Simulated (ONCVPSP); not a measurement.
## Plane-wave convergence, ONCV potential for samarium (Sm)

- Element: samarium
- Generator: ONCVPSP 4.0.1
- Type: optimised norm-conserving Vanderbilt (ONCV)
- Functional: PBEsol
- Relativity: fully relativistic
- Frozen core: [Kr] 4d10 4f5
- Valence charge: 11
- Reference configuration: 5s2 5p6 5d1 6s1.75 6p0.25
- Partial waves: 5s+6s: rc 2.60 bohr, ncon 3, nbas 7, qcut 5.3 1/bohr, 2 projectors; 5p+6p: rc 2.25 bohr, ncon 3, nbas 6, qcut 5.2 1/bohr, 2 projectors; 5d: rc 2.20 bohr, ncon 4, nbas 7, qcut 4.7 1/bohr, 2 projectors, debl 1.2 Ha
- Local potential: polynomial inside 1.95 bohr (lpopt 1, dvloc0 3 Ha)
- Core correction: Teter function, fcfact 4, rcfact 1.5

Open shells are filled in proportion to 2j + 1.

**Question.** For each optimised wave give the share of its norm inside rc, the residual kinetic energy above qcut (Ha) and the cutoffs (Ha) for errors of 10, 1, 0.1 and 0.01 mHa per electron.

**Answer.**

| wave | norm inside rc | residual KE | 10 mHa | 1 mHa | 0.1 mHa | 0.01 mHa |
| --- | --- | --- | --- | --- | --- | --- |
| 5s | 0.985 | 1.1e-07 | 2.8 | 7.4 | 9.7 | 11.2 |
| 6s | 0.125 | 1.4e-07 | 2.4 | 7.0 | 9.7 | 11.4 |
| 5p j=3/2 | 0.861 | 4.8e-06 | 4.6 | 5.9 | 9.5 | 12.5 |
| 6p j=3/2 | 0.029 | 1.6e-06 | 3.1 | 4.7 | 6.5 | 11.4 |
| 5p j=1/2 | 0.897 | 2.6e-06 | 5.3 | 6.8 | 8.3 | 10.0 |
| 6p j=1/2 | 0.030 | 1.5e-06 | 3.6 | 5.4 | 6.9 | 10.6 |
| 5d j=5/2 | 0.364 | 5.5e-06 | 5.4 | 7.5 | 9.2 | 11.1 |
| d projector 2 j=5/2 | 0.251 | 9.3e-05 | 6.7 | 8.9 | 11.2 | 16.6 |
| 5d j=3/2 | 0.389 | 1.1e-05 | 5.6 | 7.8 | 9.6 | 11.6 |
| d projector 2 j=3/2 | 0.250 | 1.4e-04 | 6.9 | 9.2 | 11.5 | 17.1 |

The occupied waves need 7.8 Ha and 9.7 Ha for 1 and 0.1 mHa.

Time and hardware: the ONCVPSP run behind this took 10 s of wall time on one thread (processor not recorded).
